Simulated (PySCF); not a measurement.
# [Gd(HCOO)]2+ relaxed at several levels

Computed with PySCF 2.14.0, def2-SVP on the ligands, density fitting, scalar-relativistic core potentials, no spin-orbit coupling, vacuum. Each row is relaxed at its own level from the same template. Distances are means of the shortest metal–ligand contacts, charges and spins Mulliken's; removal energies are rigid, with the ligand's formal charge and no counterpoise, so too large; for an anion taken off a cation in vacuum most of it is the attraction of opposite charges, and multiply charged cations can part far more cheaply with an electron moved from ligand to metal. lcecp potentials hold a fixed number of 4f electrons in the core, out of states, spins and gaps.

| level | basis on the metal | point group | M–HCOO (Å) | charge on M (e) | removal of one HCOO (eV) | strongest infrared band, degenerate modes summed (cm⁻¹) | unstable modes (below −25 cm⁻¹) |
| --- | --- | --- | --- | --- | --- | --- | --- |
| BP86 | lcecp-1-SVP with ECP53 | C2v | 2.162 | 1.86 | 24.21 | 1308 | 0 |

Task: What does the calculation give for r2SCAN, lcecp-1-SVP with ECP53?

Result: point group: C2v, M–HCOO (Å): 2.156, charge on M (e): 1.94, removal of one HCOO (eV): 23.88, unstable modes (below −25 cm⁻¹): not given.
```xyz
5

Gd    0.0000    0.0000   -0.2809
O     1.0900    0.0000    1.5789
O    -1.0900    0.0000    1.5789
C     0.0000    0.0000    2.2656
H     0.0000    0.0000    3.3737
```

One start shape was tried for each, so a minimum needn't be the lowest isomer.

Time and hardware: 7 timed runs behind this (inputs of 5 atoms) needed 0.1 to 45 s of wall time each (median 16 s), on 2 threads of Arm Neoverse V1. The hosts were shared, so the times are rough.
